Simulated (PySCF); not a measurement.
# Two-dimensional NMR puzzle

Compound of formula C₆H₄FNO₂. Correlations simulated from computed shifts and the bond graph:

HSQC (one-bond C–H):
```tsv
δH	δC
8.65	135.6
7.83	142.7
7.43	129.1
7.41	124.6
```

COSY cross peaks (H two or three bonds apart, from the bond graph; peaks can be absent where the dihedral angle is near 90°):
```tsv
δH	δH
8.65	7.43
7.83	7.43
7.83	7.41
```

HMBC (two and three bonds, from the bond graph):
```tsv
δH	δC
8.65	167.7, 144.5, 142.7, 129.1
7.83	167.7, 135.6, 129.1, 124.6
7.43	144.5, 142.7, 135.6, 124.6
7.41	167.7, 144.5, 142.7, 129.1
```

Carbons without hydrogens: δ 167.7, 144.5.

Computed data (PySCF 2.14): coordinates at the PBE0-D3(BJ)/def2-TZVP level, GIAO B97-2/pcSseg-2 shieldings. One averaged value for each set of equivalent atoms, non-relativistic, no solvent, single conformer.

Shifts are taken against calculated references (same method and geometry level): TMS for ¹H (σ = 31.64 ppm) and ¹³C (σ = 185.38 ppm).

Exchangeable hydrogens are left out of these lists.

Assemble the structure.

Answers

`InChI=1S/C6H4FNO2/c7-5-3-1-2-4-6(5)8(9)10/h1-4H`.

Numbering as in the mapped SMILES `[O:1]=[N+:2]([O-:3])[c:4]1[cH:5][cH:6][cH:7][cH:8][c:9]1[F:10]`. Each H is labelled by its parent atom.

- δC 167.7 is C9, an aromatic carbon bearing fluorine.
- δC 144.5 is C4, an aromatic carbon bearing nitrogen.
- δC 142.7 is C7, an aromatic CH (δH 7.83).
- δC 135.6 is C5, an aromatic CH (δH 8.65).
- δC 129.1 is C6, an aromatic CH (δH 7.43).
- δC 124.6 is C8, an aromatic CH (δH 7.41).
- HMBC from δH 8.65 reaches the proton-free carbons C9, C4.
- HMBC from δH 7.83 reaches the proton-free carbon C9.
- HMBC from δH 7.43 reaches the proton-free carbon C4.
- HMBC from δH 7.41 reaches the proton-free carbons C9, C4.
- COSY links 8.65–7.43, 7.83–7.43, 7.83–7.41.

The shifts were computed for this structure.

Shifts are as computed. Against solution values, carbons near 30 ppm lie about +3 ppm off and those near 130 ppm about +7 ppm. Of 1309 compounds with measured shifts, 239 miss one by over three times the rms of a fit or turn the order of signals round; such compounds aren't used in these exercises.

The B97-2/pcSseg-2 NMR shielding run behind this (14 atoms in its input) took 2.1 min on 2 threads of AMD EPYC, with a peak memory of 2.7 GiB. The host was shared with other jobs.
